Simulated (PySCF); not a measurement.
C4H9O, charge +1, triplet, at a GFN2-xTB geometry of the parent state (a state made from the parent by changing its charge; the spin is typed, not shown lowest); MP2/STO-3G run with PySCF.

PySCF was given this input:
```python
from pyscf import gto, scf, mp

mol = gto.M(
    atom='''
C     2.39287864   -0.22825278   -0.04182520
C     0.94472545   -0.38108691   -0.48518080
C     0.02179908    0.62178197    0.24243653
C    -1.39310057    0.50801669   -0.17086519
O    -2.15903748   -0.41259035    0.50925971
H     3.02825774   -0.94199644   -0.56186957
H     2.75476879    0.77485085   -0.25788138
H     2.48460822   -0.40246123    1.02792542
H     0.59718513   -1.39334774   -0.27242075
H     0.86967313   -0.21746926   -1.56246987
H     0.08492459    0.43710470    1.31592344
H     0.38065397    1.63339610    0.03535177
H    -1.69534850    0.76633321   -1.17424414
H    -3.03023866   -0.47844112    0.10821545
''',
    basis='sto-3g',
    charge=1,
    spin=2,
    verbose=4,
)

mf = scf.UHF(mol)
mf.kernel()

pt = mp.MP2(mf)
pt.kernel()
print('E(MP2) = %.10f' % pt.e_tot)
```

What the program printed (banner, timings and long lists left out):

```
PySCF version 2.14.0

[INPUT] verbose = 4
[INPUT] num. atoms = 14
[INPUT] num. electrons = 40
[INPUT] charge = 1
[INPUT] spin (= nelec alpha-beta = 2S) = 2
[INPUT] symmetry False subgroup None
[INPUT] Mole.unit = angstrom
[INPUT] Symbol           X                Y                Z      unit          X                Y                Z       unit  Magmom
[INPUT]  1 C      2.392878640000  -0.228252780000  -0.041825200000 AA    4.521885278922  -0.431335241371  -0.079038173105 Bohr   0.0
[INPUT]  2 C      0.944725450000  -0.381086910000  -0.485180800000 AA    1.785272363406  -0.720149889557  -0.916858832897 Bohr   0.0
[INPUT]  3 C      0.021799080000   0.621781970000   0.242436530000 AA    0.041194290967   1.174997632493   0.458138644290 Bohr   0.0
[INPUT]  4 C     -1.393100570000   0.508016690000  -0.170865190000 AA   -2.632578541275   0.960012410808  -0.322888413322 Bohr   0.0
[INPUT]  5 O     -2.159037480000  -0.412590350000   0.509259710000 AA   -4.079989529871  -0.779682763138   0.962361378175 Bohr   0.0
[INPUT]  6 H      3.028257740000  -0.941996440000  -0.561869570000 AA    5.722577763194  -1.780115281915  -1.061779605027 Bohr   0.0
[INPUT]  7 H      2.754768790000   0.774850850000  -0.257881380000 AA    5.205758549599   1.464255893886  -0.487325180825 Bohr   0.0
[INPUT]  8 H      2.484608220000  -0.402461230000   1.027925420000 AA    4.695229062643  -0.760541500456   1.942497520279 Bohr   0.0
[INPUT]  9 H      0.597185130000  -1.393347740000  -0.272420750000 AA    1.128516341363  -2.633045624882  -0.514800608149 Bohr   0.0
[INPUT] 10 H      0.869673130000  -0.217469260000  -1.562469870000 AA    1.643444033593  -0.410957341912  -2.952640132185 Bohr   0.0
[INPUT] 11 H      0.084924590000   0.437104700000   1.315923440000 AA    0.160484216341   0.826008170760   2.486734902496 Bohr   0.0
[INPUT] 12 H      0.380653970000   1.633396100000   0.035351770000 AA    0.719331751528   3.086671281933   0.066805163319 Bohr   0.0
[INPUT] 13 H     -1.695348500000   0.766333210000  -1.174244140000 AA   -3.203744350692   1.448159887059  -2.218999827975 Bohr   0.0
[INPUT] 14 H     -3.030238660000  -0.478441120000   0.108215450000 AA   -5.726321159469  -0.904122683530   0.204497562947 Bohr   0.0

nuclear repulsion = 177.870340608163
number of shells = 24
number of NR pGTOs = 102
number of NR cGTOs = 34
basis = sto-3g
ecp = {}

******** <class 'pyscf.scf.uhf.UHF'> ********
method = UHF
initial guess = minao
damping factor = 0
level_shift factor = 0
DIIS = <class 'pyscf.scf.diis.CDIIS'>
diis_start_cycle = 1
diis_space = 8
diis_damp = 0
SCF conv_tol = 1e-09
SCF conv_tol_grad = None
SCF max_cycles = 50
direct_scf = True
direct_scf_tol = 1e-13
number electrons alpha = 21  beta = 19
Set gradient conv threshold to 3.16228e-05
init E= -229.39725554234

cycle= 1 E= -228.187980176283  delta_E= 1.21  |g|= 0.32  |ddm|= 3.09
cycle= 2 E= -228.260267774419  delta_E= -0.0723  |g|= 0.165  |ddm|= 0.626
cycle= 3 E= -228.277813545395  delta_E= -0.0175  |g|= 0.042  |ddm|=  0.2
cycle= 4 E= -228.284237395333  delta_E= -0.00642  |g|= 0.035  |ddm|= 0.154
cycle= 5 E= -228.289969871206  delta_E= -0.00573  |g|= 0.0422  |ddm|= 0.13
cycle= 6 E= -228.283679663142  delta_E= 0.00629  |g|= 0.0346  |ddm|= 0.146
cycle= 7 E= -228.275703523367  delta_E= 0.00798  |g|= 0.0365  |ddm|= 0.272
cycle= 8 E= -228.272074593627  delta_E= 0.00363  |g|= 0.0431  |ddm|= 0.164
cycle= 9 E= -228.276265842745  delta_E= -0.00419  |g|= 0.039  |ddm|= 0.19
cycle= 10 E= -228.274703372818  delta_E= 0.00156  |g|= 0.0378  |ddm|= 0.0718
cycle= 11 E= -228.277194893197  delta_E= -0.00249  |g|= 0.0372  |ddm|= 0.108
cycle= 12 E= -228.276648629292  delta_E= 0.000546  |g|= 0.035  |ddm|= 0.0308
cycle= 13 E= -228.274993685092  delta_E= 0.00165  |g|= 0.036  |ddm|= 0.0822
cycle= 14 E= -228.275841471706  delta_E= -0.000848  |g|= 0.0356  |ddm|= 0.0384
cycle= 15 E= -228.277693033338  delta_E= -0.00185  |g|= 0.0329  |ddm|= 0.0968
cycle= 16 E= -228.276435648492  delta_E= 0.00126  |g|= 0.0295  |ddm|= 0.0605
cycle= 17 E= -228.266302757087  delta_E= 0.0101  |g|= 0.0674  |ddm|= 0.379
cycle= 18 E= -228.273293351579  delta_E= -0.00699  |g|= 0.0373  |ddm|= 0.243
cycle= 19 E= -228.273019338016  delta_E= 0.000274  |g|= 0.0379  |ddm|= 0.0193
cycle= 20 E= -228.272792487369  delta_E= 0.000227  |g|= 0.0384  |ddm|= 0.0112
cycle= 21 E= -228.27363525451  delta_E= -0.000843  |g|= 0.0353  |ddm|= 0.037
cycle= 22 E= -228.273720720102  delta_E= -8.55e-05  |g|= 0.0352  |ddm|= 0.00853
cycle= 23 E= -228.273787804063  delta_E= -6.71e-05  |g|= 0.0349  |ddm|= 0.015
cycle= 24 E= -228.280206291219  delta_E= -0.00642  |g|= 0.038  |ddm|= 0.277
cycle= 25 E= -228.271643047583  delta_E= 0.00856  |g|= 0.0443  |ddm|= 0.365
cycle= 26 E= -228.271334269198  delta_E= 0.000309  |g|= 0.0424  |ddm|= 0.0474
cycle= 27 E= -228.271846483445  delta_E= -0.000512  |g|= 0.0453  |ddm|= 0.0874
cycle= 28 E= -228.270938407154  delta_E= 0.000908  |g|= 0.0477  |ddm|= 0.0795
cycle= 29 E= -228.270512347937  delta_E= 0.000426  |g|= 0.0497  |ddm|= 0.0508
cycle= 30 E= -228.270064685557  delta_E= 0.000448  |g|= 0.0519  |ddm|= 0.0342
cycle= 31 E= -228.271332292833  delta_E= -0.00127  |g|= 0.0438  |ddm|= 0.0851
cycle= 32 E= -228.273946946307  delta_E= -0.00261  |g|= 0.0307  |ddm|= 0.126
cycle= 33 E= -228.276756882461  delta_E= -0.00281  |g|= 0.0299  |ddm|= 0.143
cycle= 34 E= -228.278253709207  delta_E= -0.0015  |g|= 0.0316  |ddm|= 0.0727
cycle= 35 E= -228.273518385985  delta_E= 0.00474  |g|= 0.0359  |ddm|= 0.222
cycle= 36 E= -228.272850072378  delta_E= 0.000668  |g|= 0.0399  |ddm|= 0.0446
cycle= 37 E= -228.269772911453  delta_E= 0.00308  |g|= 0.0534  |ddm|= 0.197
cycle= 38 E= -228.269799763071  delta_E= -2.69e-05  |g|= 0.0535  |ddm|= 0.0103
cycle= 39 E= -228.269842828778  delta_E= -4.31e-05  |g|= 0.0533  |ddm|= 0.0462
cycle= 40 E= -228.269633661543  delta_E= 0.000209  |g|= 0.0539  |ddm|= 0.0391
cycle= 41 E= -228.270732918563  delta_E= -0.0011  |g|= 0.049  |ddm|= 0.0447
cycle= 42 E= -228.276229677063  delta_E= -0.0055  |g|= 0.0345  |ddm|= 0.237
cycle= 43 E= -228.276588428453  delta_E= -0.000359  |g|= 0.032  |ddm|= 0.049
cycle= 44 E= -228.278606284771  delta_E= -0.00202  |g|= 0.0358  |ddm|= 0.124
cycle= 45 E= -228.275834649444  delta_E= 0.00277  |g|= 0.0377  |ddm|= 0.269
cycle= 46 E= -228.275581266273  delta_E= 0.000253  |g|= 0.0382  |ddm|= 0.102
cycle= 47 E= -228.275936625059  delta_E= -0.000355  |g|= 0.0357  |ddm|= 0.0441
cycle= 48 E= -228.275985910437  delta_E= -4.93e-05  |g|= 0.0356  |ddm|= 0.0113
cycle= 49 E= -228.283441038137  delta_E= -0.00746  |g|= 0.0469  |ddm|= 0.273
cycle= 50 E= -228.269039248966  delta_E= 0.0144  |g|= 0.0575  |ddm|= 0.549
SCF not converged.
SCF energy = -228.269039248966 after 50 cycles  <S^2> = 2.0154256  2S+1 = 3.0102662

******** <class 'pyscf.mp.ump2.UMP2'> ********
nocc = (np.int64(21), np.int64(19)), nmo = (34, 34)
Init E(MP2) = -0.246858131626488
cycle = 1  E_corr(MP2) = -0.247398433627432  dE = -0.000540302001  norm(t2) = 0.00538356
cycle = 2  E_corr(MP2) = -0.2474338296604  dE = -3.5396033e-05  norm(t2) = 0.000168455
cycle = 3  E_corr(MP2) = -0.247433881087279  dE = -5.1426879e-08  norm(t2) = 7.78253e-06
E(UMP2) = -228.516473130053  E_corr = -0.247433881087279
E(SCS-UMP2) = -228.530062893186  E_corr = -0.261023644220769
E_corr(same-spin) = -0.0414196304814997
E_corr(oppo-spin) = -0.20601425060578
E(MP2) = -228.5164731301
```

The run did not converge; its last values are not results.
